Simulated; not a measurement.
The gradient vanishes at this geometry of CH4Si2.

```xyz
7

Si    -0.8604     0.9780    -0.3800
C     -0.1384    -0.7760     0.0097
Si     1.1473     0.6290     0.3605
H     -2.1692     1.3897     0.2428
H     -0.4078    -1.3448     0.9075
H     -0.0861    -1.4242    -0.8731
H      2.5145     0.5484    -0.2675
```
Charge 0, spin multiplicity 1.

Minimum or saddle, according to PBE/def2-TZVP, restricted?

First-order saddle, 70i cm⁻¹. Modes (cm⁻¹): 70i, 289, 303, 523, 564, 634, 745, 768, 855, 856, 1367, 2088, 2089, 3005, 3072. The lowest imaginary mode moves mainly H4, H7. Stepping along it and relaxing lowers the energy by 0.58 eV: the ring stays closed, and the point group is then C1 (minimum). Another start of this set ends 0.51 eV lower than the final point (bonds 1 C–H, 2 C–Si, 3 H–Si, 1 Si–Si; Cs).
